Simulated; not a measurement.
Reactions of ClGeH3Se, SMILES `[Cl][GeH2][SeH]`.

Gas-phase electronic energies from the program, PBE0-D4/def2-TZVP geometries. CCSD(T)/CBS is the MP2 limit (def2-TZVPP, def2-QZVPP) plus CCSD(T) − MP2 in def2-TZVPP, frozen cores. This one scheme is used for every species. DFT in def2-TZVPP. Elements past krypton have def2 core potentials. For Br, Ge, Hf, Nb, Se outer-core shells are correlated without core-valence functions, which leaves a few kJ/mol of doubt a bond. Scalar relativity is left out up to krypton. Each species was taken in one conformer, which may not be the lowest.

```json
{"reaction": "`[Cl][GeH2][SeH]` + `F[SiH3]` → `[Cl][GeH3]` + `F[SiH2][SeH]`", "ωB97M-V (eV)": "-0.14", "B2PLYP (eV)": "-0.10"}
{"reaction": "`[Cl][GeH2][SeH]` + `FB(F)[SiH3]` → `[SiH3][GeH2][Cl]` + `FB(F)[SeH]`", "ωB97M-V (eV)": "-0.38", "B2PLYP (eV)": "-0.37"}
{"reaction": "`[Cl][GeH2][SeH]` + `[OH][Nb]([F])([F])([F])[F]` → `[OH][GeH2][SeH]` + `[F][Nb]([F])([F])([F])[Cl]`", "ωB97M-V (eV)": "0.36", "B2PLYP (eV)": "0.30"}
{"reaction": "`[Cl][GeH2][SeH]` + `C[O][Hf]([Cl])([Cl])[Cl]` → `C[O][GeH2][SeH]` + `[Cl][Hf]([Cl])([Cl])[Cl]`", "ωB97M-V (eV)": "0.36", "B2PLYP (eV)": "0.37"}
{"reaction": "`[Cl][GeH2][SeH]` + `BC[SiH3]` → `B[CH2][GeH2][Cl]` + `[SiH3][SeH]`", "ωB97M-V (eV)": "0.03", "B2PLYP (eV)": "0.02"}
{"reaction": "`[Cl][GeH2][SeH]` + `[CH3][GeH2][CH2]Cl` → `Cl[CH2][GeH2][SeH]` + `[CH3][GeH2][Cl]`", "ωB97M-V (eV)": "-0.10", "B2PLYP (eV)": "-0.10"}
{"reaction": "`[Cl][GeH2][SeH]` + `CC(=N)CBr` → `CC(=N)C[SeH]` + `[Cl][GeH2][Br]`", "ωB97M-V (eV)": "-0.36", "B2PLYP (eV)": "-0.35"}
{"reaction": "`[Cl][GeH2][SeH]` + `COBC=O` → `C[O][GeH]([Cl])[SeH]` + `BC=O`", "ωB97M-V (eV)": "1.15", "B2PLYP (eV)": "1.14"}
```

(1) Give the CCSD(T)/CBS values in the same order. (Best estimate.)

Largest T1 diagnostic: 0.021, for `BC=O`.

Answers

(1) The program gave: -0.13, -0.39, 0.32, 0.32, -0.04, -0.11, -0.34, 1.12 eV.

Wall times of runs on species here (5 to 12 atoms): PBE0-D4/def2-TZVPP single point (25 runs), 0.55 to 13 s each on 2 to 4 threads; wB97M-V/def2-TZVPP single point (25 runs), 2.7 to 46 s each on 2 to 4 threads; PBE0-D4/def2-TZVP relaxation (25 runs), 2.8 s to 2 min each on 2 to 4 threads, plus one NVIDIA H100 GPU for 3 of the runs; PBE0-D4/def2-TZVP vibrational analysis (19 runs), 7.5 s to 11 min each on 2 to 4 threads. They ran on various AMD EPYC, Arm Neoverse and Intel Xeon processors (where recorded). Some hosts and some GPUs were shared with other jobs. The program was a development build.
